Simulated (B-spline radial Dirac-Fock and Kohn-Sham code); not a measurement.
# Characteristic X-ray lines: Th³⁶⁺

System: the Th³⁶⁺ ion, [Kr] 4d10 4f8.

The run's input, task.json:

```json
{"items": [{
  "Z": 90,
  "q": 36,
  "cfg": [[1, 0, 2], [2, 0, 2], [2, 1, 6], [3, 0, 2], [3, 1, 6], [3, 2, 10], [4, 0, 2], [4, 1, 6], [4, 2, 10], [4, 3, 8]],
  "A": 232,
  "rrms": 5.7848,
  "do": ["binding"]
}]}
```

Command: `python xray_run.py task.json out`

The computed values come from a radial atomic solver: multi-electron Dirac-Fock with separately optimised hole states, Breit and Lamb-shift corrections added in first order. A line energy is the difference of two single-hole energies; the list is a selection of electric-dipole transitions between resolved j subshells. Correlation and solid-state effects are left out.

```
 line  energy (eV)  wavelength (Å)
 Kβ2'     108825.8         0.11393
Kβ2''     108602.5         0.11416
  Kβ1     105633.0         0.11737
  Kβ3     104842.2         0.11826
  Kα1      93354.9         0.13281
  Kα2      89960.4         0.13782
  Lγ3      19648.1         0.63102
  Lγ2      19424.8         0.63828
  Lγ1      19120.0         0.64845
  Lγ5      18483.4         0.67079
  Lβ3      16455.3         0.75346
  Lβ1      16225.9         0.76411
```
